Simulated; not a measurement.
Values are calculated unless marked as measured or tabulated.
The berkelium ion Bk13+, configuration [Hg] 5f2 6p2 (the NIST ground configuration).

Level of theory: Dirac Kohn-Sham, PBE, spin-unpolarised, spherical densities, finite nucleus; open shells are shared between the two j in proportion to 2j + 1; Fermi nuclear charge, rms radius 5.82 fm (estimated from 0.836 A^(1/3) + 0.57 fm) (a radial shooting solver on a logarithmic mesh with Libxc functionals).

Energy parts (Ry):
total: -64305.4091
kinetic: 81110.1705
electron-nucleus: -166690.6573
Hartree: 22313.6744
exchange-correlation: -1038.5967

Orbitals (lengths in bohr, moments of r in powers of bohr; <r^-3> diverges for s and p1/2; r(max) is where P^2 peaks; r(90%) holds 90 % of the orbital's charge):
orbital      occ.  eigenvalue (Ry)  <r^-3>    r(max)  r(90%)       <r^4>
1s1/2           2        -9697.209       -  0.007361  0.0235   1.474e-07
2s1/2           2        -1862.711       -   0.04472  0.0827  0.00001943
2p1/2           2        -1802.448       -   0.03138  0.0712  0.00001089
2p3/2           4        -1435.267   42900   0.04098  0.0857  0.00002260
3s1/2           2        -491.2462       -    0.1266   0.201   0.0006893
3p1/2           2        -463.2085       -    0.1167   0.193   0.0005772
3p3/2           4        -377.4244   10900    0.1356   0.220   0.0009805
3d3/2           4        -332.9480    1949    0.1039   0.196   0.0006118
3d5/2           6        -316.0930    1452    0.1088   0.203   0.0007094
4s1/2           2        -141.7703       -    0.2808   0.420     0.01358
4p1/2           2        -128.8178       -    0.2761   0.422     0.01360
4p3/2           4        -105.8143    2968    0.3121   0.474     0.02181
4d3/2           4        -85.22179   504.5    0.2990   0.478     0.02212
4d5/2           6        -81.06759   365.0    0.3091   0.493     0.02509
4f5/2           6        -53.97486   93.32    0.2594   0.490     0.02418
4f7/2           8        -52.84114   86.71    0.2638   0.497     0.02567
5s1/2           2        -45.22603       -    0.5737   0.840      0.2203
5p1/2           2        -39.92935       -    0.5862   0.872      0.2536
5p3/2           4        -33.96732   772.8    0.6567   0.975      0.3965
5d3/2           4        -26.05039   115.7    0.6950    1.07      0.5682
5d5/2           6        -25.11092   83.19    0.7162    1.10      0.6383
6s1/2           2        -18.68627       -     1.129    1.61       3.015
6p1/2    0.666667        -16.71105       -     1.188    1.71       3.784
5f5/2    0.857143        -16.02582   15.33    0.8141    1.35       1.409
5f7/2     1.14286        -15.84403   14.23    0.8253    1.37       1.479
6p3/2     1.33333        -15.05920   219.1     1.315    1.87       5.494

The highest occupied level is 6p3/2 at -204.89 eV. The density falls to 0.001 e/bohr^3 at r = 2.46 bohr. Summed over all electrons, <r^2> = 23.21 bohr^2, which gives a Langevin (diamagnetic) susceptibility term of -18.4 x 10^-6 cm^3/mol.

The calculation behind this took 0.18 s on one thread (processor not recorded).
